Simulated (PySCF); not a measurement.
**The electron affinity along the 6p block**

All values are computed (PySCF 2.14, energy differences of UHF-based or UKS calculations, no spin-orbit coupling). Values in eV. The last column holds reference values (measured affinities from photodetachment; the arrow runs from anion to atom). Unmarked ones compare directly (S terms, centres of terms, or small fine structure); those marked * lie between the lowest fine-structure levels and include a spin-orbit shift.

```csv
element,configurations,UHF,PBE,r2SCAN,MP2 (valence),SCS-MP2 (valence),CCSD(T) (valence),reference
"Tl (aug-cc-pVQZ-PP with ECP60MDF, ECP)",[Xe] 4f14 5d10 6s2 6p2 → [Xe] 4f14 5d10 6s2 6p1,-0.008,0.495,0.487,0.255,0.165,0.317,0.320 *
"Bi (aug-cc-pVQZ-PP with ECP60MDF, ECP)",[Xe] 4f14 5d10 6s2 6p4 → [Xe] 4f14 5d10 6s2 6p3,-0.176,0.908,0.809,0.580,0.647,0.731,0.942 *
"Po (aug-cc-pVQZ-PP with ECP60MDF, ECP)",[Xe] 4f14 5d10 6s2 6p5 → [Xe] 4f14 5d10 6s2 6p4,0.916,1.963,1.877,1.778,1.793,1.862,n/a
"At (aug-cc-pVQZ-PP with ECP60MDF, ECP)",[Rn] → [Xe] 4f14 5d10 6s2 6p5,2.118,3.072,3.054,3.062,3.017,3.064,2.416 *
```

**Question.** Fill in the row of Pb (aug-cc-pVQZ-PP with ECP60MDF, ECP) ([Xe] 4f14 5d10 6s2 6p3 → [Xe] 4f14 5d10 6s2 6p2).

**Answer.** UHF 0.866; PBE 1.328; r2SCAN 1.411; MP2 (valence) 1.234; SCS-MP2 (valence) 1.095; CCSD(T) (valence) 1.279; reference 0.357 * (eV).

The highest occupied level of the anion is positive for Tl⁻ at PBE, r2SCAN; Pb⁻ at PBE, r2SCAN; Bi⁻ at PBE, r2SCAN; Po⁻ at PBE, r2SCAN, so there the basis helps to hold the electron.

For Tl, Pb, Bi, Po a determinant mixes LS terms or the coupling is close to jj, so these rows are model values.

"Valence" correlates the outer s and p shells and, in groups 3 to 12 and the f block, the outer d or f shell, open or full, or the next shell where the ion has no valence electron left; the wider scheme adds the next inner shell.
